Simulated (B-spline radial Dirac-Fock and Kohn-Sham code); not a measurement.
**Core and valence levels of Pu⁺**

System: the Pu⁺ ion, configuration [Rn] 5f6 6d1 (not the ground configuration); nuclear rms radius 5.8948 fm (A = 244).

Method: Dirac-Fock ΔSCF + Breit + QED. Computed with a radial B-spline solver. Electron correlation is not included. Energies are counted from the vacuum level.

All terms are in eV, carry their sign (relaxation lowers the binding energy) and add up to the binding energy; ⟨r⟩ is the mean radius of the orbital in the initial state.

| subshell | −ε (Koopmans) | relaxation | Breit | QED | binding energy | ⟨r⟩ (bohr) |
| --- | --- | --- | --- | --- | --- | --- |
| K (1s) | 122692.2 | -108.81 | -517.38 | -276.69 | 121789.4 | 0.013 |
| L1 (2s) | 23298.8 | -66.20 | -64.89 | -46.42 | 23121.3 | 0.055 |
| L2 (2p1/2) | 22458.2 | -72.16 | -107.43 | -4.11 | 22274.5 | 0.044 |
| L3 (2p3/2) | 18192.3 | -65.68 | -56.39 | -6.17 | 18064.1 | 0.055 |
| M1 (3s) | 6011.3 | -38.78 | -12.94 | -10.92 | 5948.7 | 0.142 |
| M2 (3p1/2) | 5629.1 | -40.43 | -21.83 | -1.30 | 5565.5 | 0.134 |
| M3 (3p3/2) | 4630.8 | -36.83 | -10.67 | -1.67 | 4581.6 | 0.152 |
| M4 (3d3/2) | 4031.2 | -40.62 | -9.51 | 0.74 | 3981.8 | 0.131 |
| M5 (3d5/2) | 3832.6 | -39.46 | -6.27 | 0.25 | 3787.1 | 0.137 |
| N1 (4s) | 1599.8 | -19.43 | -3.00 | -2.92 | 1574.4 | 0.309 |
| N2 (4p1/2) | 1425.1 | -19.61 | -5.17 | -0.29 | 1400.0 | 0.307 |
| N3 (4p3/2) | 1158.7 | -17.71 | -2.16 | -0.40 | 1138.5 | 0.343 |
| N4 (4d3/2) | 880.4 | -18.03 | -1.61 | 0.21 | 861.0 | 0.339 |
| N5 (4d5/2) | 831.4 | -17.47 | -0.82 | 0.09 | 813.2 | 0.350 |
| N6 (4f5/2) | 464.4 | -18.39 | -0.04 | 0.20 | 446.2 | 0.337 |
| N7 (4f7/2) | 451.5 | -18.08 | 0.31 | 0.15 | 433.9 | 0.343 |
| O1 (5s) | 375.5 | -9.06 | -0.67 | -0.73 | 365.1 | 0.644 |
| O2 (5p1/2) | 304.3 | -8.70 | -1.13 | -0.05 | 294.4 | 0.669 |
| O3 (5p3/2) | 240.0 | -7.64 | -0.39 | -0.08 | 231.9 | 0.745 |
| O4 (5d3/2) | 132.5 | -6.69 | -0.20 | 0.05 | 125.6 | 0.831 |
| O5 (5d5/2) | 122.6 | -6.35 | -0.04 | 0.03 | 116.2 | 0.859 |
| O6,7 (5f) | 12.37 | -3.16 | 0.08 | 0.02 | 9.31 | 1.414 |
| P1 (6s) | 63.95 | -2.49 | -0.13 | -0.15 | 61.19 | 1.449 |
| P2 (6p1/2) | 41.39 | -2.08 | -0.18 | -0.01 | 39.11 | 1.608 |
| P3 (6p3/2) | 30.51 | -1.49 | -0.05 | -0.01 | 28.96 | 1.857 |
| P4,5 (6d) | 8.76 | -0.19 | 0.00 | 0.00 | 8.57 | 3.353 |

For the deepest level, K (1s), the Breit terms make up -0.425 % of the binding energy, QED -0.227 % and orbital relaxation -0.089 %.

Spin-orbit splittings: 2p 4210.4 eV, 3p 983.9 eV, 3d 194.7 eV, 4p 261.6 eV, 4d 47.78 eV, 4f 12.24 eV, 5p 62.49 eV, 5d 9.39 eV.
